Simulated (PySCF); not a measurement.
**Structure from NMR data**

An unknown has the formula C$_{8}$H$_{7}$F$_{2}$N. Its calculated NMR data are:

1H NMR (400 MHz, computed): δ 6.25 (m, 1H), 5.96 (br s, 1H), 5.94 (br s, 1H), 5.59 (br s, 1H), 5.46 (br s, 1H), 3.42 (m, 1H), 3.11 (m, 1H).

13C{1H} NMR (computed): δ 151.9 (C), 149.7 (C), 123.5 (C), 120.9 (CH), 116.7 (CH2), 116.5 (CH2), 41.4 (C), 36.0 (CH2).

[PySCF 2.14: GFN2-xTB geometry; shielding tensors at PBE0/pcSseg-1 (GIAO); a single conformation; no solvent; no relativistic terms]

References, each an isolated molecule treated in the same way: 1H (σ = 31.72 ppm), 13C (σ = 186.93 ppm) against TMS.

Question: Deduce the structure.

Answer: 
Rings plus π bonds: 5 (1 ring in the answer). 8 carbon signals for 8 carbons: no two carbons are equivalent. Carbon types of the structure: 4 × C, 1 × CH, 3 × CH2, which accounts for all hydrogens. δC 151.9, 149.7: fully substituted alkene carbon; an sp2 carbon of a C=C bond. δC 123.5: nitrile carbon; this is the usual window of a C≡N carbon, which has no attached hydrogen. δC 120.9: sp3 CH bonded to 2 F; 2 electronegative neighbours deshield it. δC 116.7, 116.5: terminal =CH2 carbon; an sp2 carbon of a C=C bond. δC 36.0: allylic sp3 CH2; a saturated carbon with 2 carbon neighbours and no heteroatom attached. δH 6.25: hydrogen on an sp3 CH bonded to 2 F; its carbon carries F, an electronegative neighbour. δH 5.96, 5.94, 5.59, 5.46: hydrogen on a terminal =CH2 carbon; attached to an sp2 carbon and in the plane of the double bond.

Structure: `C=C1C[C@](C#N)(C(F)F)C1=C`.

The shifts were computed for this structure.

Splittings by 19F in the carbon and heteronuclear signals aren't shown, as no couplings were computed. Shifts are as computed. Against solution values, carbons near 30 ppm lie about +3 ppm off and those near 130 ppm about +5 ppm. Of 1211 compounds with measured shifts, 218 miss one by over three times the rms of a fit or turn the order of signals round; such compounds aren't used in these exercises. No couplings were computed; multiplicities are counted from neighbouring protons, with m where these are inequivalent, close in shift, in a saturated or five-membered ring or joined by F or P, and br s for small geminal =CH2 splittings.

Time and hardware: the PBE0/pcSseg-1 NMR shielding run behind this (18 atoms in its input) took 42 s of wall time on one thread (processor not recorded).
